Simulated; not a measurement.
Values are calculated unless marked as measured or tabulated.
Th+, 89 electrons, occupied as [Rn] 7s2 7p1 (not the ground configuration).

Code: a radial shooting solver on a logarithmic mesh with Libxc functionals. Model: scalar-relativistic Kohn-Sham, r2SCAN, spin-polarised, spherical densities, finite nucleus; open shells are filled with parallel spins first (spin-orbit coupling, left out, can overturn this in heavy ions); meta-GGA in the generalised Kohn-Sham scheme; Fermi nuclear charge, rms radius 5.7848 fm.

Energy parts (eV):
total: -719366.78
kinetic: 837657.50
electron-nucleus: -1812387.33
Hartree: 267701.02
exchange-correlation: -12337.96

Orbitals (lengths in bohr, moments of r in powers of bohr; r(max) is where P^2 peaks):
orbital  occ.  eigenvalue (eV)    r(max)      <r>
1s up       1        -110047.2  0.008451  0.01410
1s down     1        -110047.2  0.008451  0.01410
2s up       1        -20451.77   0.04994  0.05922
2s down     1        -20451.77   0.04994  0.05922
2p up       3        -17124.70   0.04243  0.05487
2p down     3        -17124.70   0.04243  0.05487
3s up       1        -5148.456    0.1411   0.1526
3s down     1        -5148.453    0.1411   0.1526
3p up       3        -4215.917    0.1433   0.1564
3p down     3        -4215.913    0.1433   0.1564
3d up       5        -3375.102    0.1172   0.1423
3d down     5        -3375.098    0.1172   0.1423
4s up       1        -1310.965    0.3149   0.3317
4s down     1        -1310.958    0.3149   0.3317
4p up       3        -1004.885    0.3353   0.3561
4p down     3        -1004.878    0.3353   0.3561
4d up       5        -685.0716    0.3389   0.3705
4d down     5        -685.0637    0.3389   0.3705
4f up       7        -343.2435    0.2969   0.3703
4f down     7        -343.2348    0.2969   0.3703
5s up       1        -298.0185    0.6608   0.6992
5s down     1        -297.9999    0.6608   0.6992
5p up       3        -204.8778    0.7324   0.7854
5p down     3        -204.8654    0.7324   0.7854
5d up       5        -103.1660    0.8331   0.9289
5d down     5        -103.1444    0.8331   0.9287
6s up       1         -57.2529     1.415    1.532
6s down     1         -57.1787     1.415    1.534
6p up       3         -33.8758     1.665    1.842
6p down     3         -33.8629     1.667    1.846
7s up       1         -11.6673     3.374    3.739
7s down     1         -11.1337     3.311    3.612
7p up       1          -7.2286     4.206    4.594
7p down     0          -6.1787     4.038    4.398

The highest occupied level is 7p up at -7.229 eV. The density falls to 0.001 e/bohr^3 at r = 5.49 bohr. The spin density at the nucleus is -19.87 e/bohr^3 (1s -0.36, 2s 0.11, 3s 0.17, 4s 0.17, 5s 0.60, 6s 2.11, 7s -22.66).

The run behind this took 0.28 s on one thread (processor not recorded).
